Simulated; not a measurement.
Reactions of `[NH2][Zn][AlH][Cl]`.

Computed with an electronic-structure code on PBE0-D4/def2-TZVP structures; ΔE is electronic, products minus reactants. CCSD(T)/CBS is the MP2 limit (def2-TZVPP, def2-QZVPP) plus CCSD(T) − MP2 in def2-TZVPP, frozen cores. This one scheme is used for every species, atoms too. Open shells (•) are unrestricted, without spin–orbit coupling. Spin–orbit coupling would lower the free atoms: a little for Al, Cl. Scalar relativity is left out up to krypton. Each species was taken in one conformer, which may not be the lowest.

Q: Order these by ΔE at CCSD(T)/CBS, lowest first. (Best estimate.)
A. `[NH2][Zn][AlH][Cl]` + `CO[SiH2]P` → `C[O][Zn][NH2]` + `P[SiH2][AlH][Cl]`
B. `[NH2][Zn][AlH][Cl]` + `N[SiH3]` → `[SiH3][NH][AlH][Cl]` + `[NH2][ZnH]`
C. `[NH2][Zn][AlH][Cl]` + NH₃ → `[NH2][Zn][NH2]` + `[AlH2][Cl]`
D. `[NH2][Zn][AlH][Cl]` → Al• + Cl• + 3 H• + N• + Zn (atom)
E. `[NH2][Zn][AlH][Cl]` + H₂S → `[NH2][Zn][SH]` + `[AlH2][Cl]`
F. `[NH2][Zn][AlH][Cl]` + `OCF` → `[NH2][Zn][O]CF` + `[AlH2][Cl]`
G. `[NH2][Zn][AlH][Cl]` + `BC` → `[BH2][Zn][NH2]` + `[CH3][AlH][Cl]`

A: B (-16.8 kcal/mol), E (-13.8 kcal/mol), F (-3.4 kcal/mol), C (+6.1 kcal/mol), G (+13.0 kcal/mol), A (+21.0 kcal/mol), D (+438.8 kcal/mol).

Largest T1 diagnostic: 0.018, for Al•.

Wall times of runs on species here: PBE0-D4/def2-TZVP vibrational analysis (16 runs), 2.9 s to 3.2 min each. They ran on 2 to 4 threads of various AMD EPYC and Arm Neoverse processors (where recorded), plus one NVIDIA H100 GPU for one of the runs. Some shared hosts and GPUs; development build.
